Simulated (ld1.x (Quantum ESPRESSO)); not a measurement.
**Building the TM potential for Co (BLYP, scalar-relativistic).**

Co, norm-conserving Troullier–Martins (Kleinman–Bylander form), made with ld1.x (Quantum ESPRESSO) 7.5 (BLYP, scalar-relativistic). Core [Ne], reference 3s2 3p6 3d7 4s2 4p0. Waves: 3s (bound): rc 0.95 bohr; 3d (bound): rc 1.20 bohr; 3p (bound): rc 0.95 bohr. Local part: the p channel. Core correction: a·sin(br)/r model core inside 0.70 bohr.

Occupied shells without a wave of their own: 4s. They enter only through the test configuration that unscreens the potential, and ld1.x also counts them in the model core charge.

All-electron outer shells of the reference configuration (BLYP, scalar-relativistic, ld1.x):

| shell | level (eV) | outermost node (bohr) | outermost maximum (bohr) |
| --- | --- | --- | --- |
| 2s | -899.09 | 0.08 | 0.21 |
| 2p | -770.25 | – | 0.17 |
| 3s | -102.12 | 0.31 | 0.66 |
| 3p | -65.44 | 0.28 | 0.68 |
| 3d | -8.10 | – | 0.66 |
| 4s | -5.42 | 0.96 | 2.29 |
| 4p | -1.23 | 1.05 | 3.29 |

**Question.** Does the generator finish with these settings?

**Answer.** Yes, a potential is produced.

**Question.** Estimate the cutoffs (Ry, on a coarse ladder) from which the occupation-weighted sum of valence levels, in a spherical-Bessel basis at the reference potential, stays within 10 and 1 mRy of its value at 400 Ry.

**Answer.** 180 Ry and 300 Ry.

**Question.** Does the potential have ghost states?

**Answer.** No extra level below or beside the all-electron valence levels (s, d, p, f tested).

**Question.** Tests: 3s2 3p6 3d7 4s1 4p0; 3s2 3p6 3d7 4s0 4p0; 3s2 3p6 3d6 4s0 4p0; 3s1 3p6 3d7 4s2 4p0; 3s2 3p6 3d7 4s1.5 4p0; 3s2 3p6 3d7.5 4s1.5 4p0; 3s2 3p6 3d7 4s0 4p2. Which has the largest error in its energy relative to the reference configuration, and how large is it?

**Answer.** 3s2 3p6 3d6 4s0 4p0, with -1421 meV (all-electron minus pseudo) on +61.89 eV.

ld1.x takes every shell without a wave as core, so the model core holds the 4s electrons as well and exchange and correlation see them twice. This cancels in the reference configuration, but the file is broken for other ones, and its errors say nothing about a proper core correction.

The run behind this took 2.9 s of wall time on one thread (processor not recorded).
